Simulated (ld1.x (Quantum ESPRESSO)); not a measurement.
PBE TM dataset for Lr (Z = 103), fully relativistic all-electron reference.

The input file (ld1.x (Quantum ESPRESSO) 7.5):

```
&input
   title='Lr', zed=103., rel=2, dft='PBE', iswitch=3,
   config='[Rn] 5f14 6d0 7s2 7p1', rel_dist='average',
   nld=7, rlderiv=4.25, eminld=-3.0, emaxld=5.0, deld=0.02
 /
 &inputp
   pseudotype=2, tm=.true., lloc=0,
   nlcc=.true., new_core_ps=.true.,
   file_pseudopw='Lr.UPF', file_wfcaegen='ae.wfc', file_wfcncgen='nc.wfc', file_beta='beta', file_chi='chi'
 /
4
7P  2  1   1.00   0.00  3.90  3.90  0.0
6D  3  2   0.00   0.00  2.70  2.70  0.0
5F  4  3  14.00   0.00  1.35  1.35  0.0
7S  1  0   2.00   0.00  3.10  3.10  0.0
 &test
   configts(1)='5f14 6d0 7s2 7p1'
 /
```

Command:

```bash
ld1.x < Lr.in > Lr.out
```

The program printed (shortened: banner, matrices, multipoles, cross overlaps and the repeated all-electron block are left out):

```
[... start of the log left out ...]
     Wfc 6D LC norm =  0.99991795 SC norm =  0.00008203 missing  0.00000001

     Wfc 6D LC norm =  0.99993365 SC norm =  0.00006524 missing  0.00000111

     Wfc 5F LC norm =  0.99936272 SC norm =  0.00063728 missing  0.00000000

     Wfc 5F LC norm =  0.99939769 SC norm =  0.00060231 missing  0.00000000

      Wfc   7P  rcut= 3.917  Using Troullier-Martins method

      Wfc   7P  rcut= 3.917  Using Troullier-Martins method

      Wfc   6D  rcut= 2.692  Using Troullier-Martins method

      Wfc   6D  rcut= 2.692  Using Troullier-Martins method

      Wfc   5F  rcut= 1.337  Using Troullier-Martins method

      Wfc   5F  rcut= 1.337  Using Troullier-Martins method

     ------------------- End of pseudopotential generation -------------------

 classical turning point too close to mesh           7           1           1
 classical turning point too close to mesh           7           1          -2
     Computing logarithmic derivative in   4.24839

       Warning: n=4, l=3 expected 0 nodes, found 1
       Setting wfc to zero for this iteration
       (This warning will only be printed once per wavefunction)

 %%%%%%%%%%%%%%%%%%%%%%%%%%%%%%%%%%%%%%%%%%%%%%%%%%%%%%%%%%%%%%%%%%%%%%%%%%%%%%
     Error in routine run_pseudo (1):
     Errors in PS-KS equation
 %%%%%%%%%%%%%%%%%%%%%%%%%%%%%%%%%%%%%%%%%%%%%%%%%%%%%%%%%%%%%%%%%%%%%%%%%%%%%%

     stopping ...
```

The run stopped because the pseudo-atom solver did not find the valence states with the expected number of nodes, which is the usual sign of a ghost state.

The run took about 1.2 s on one core of a shared server CPU.
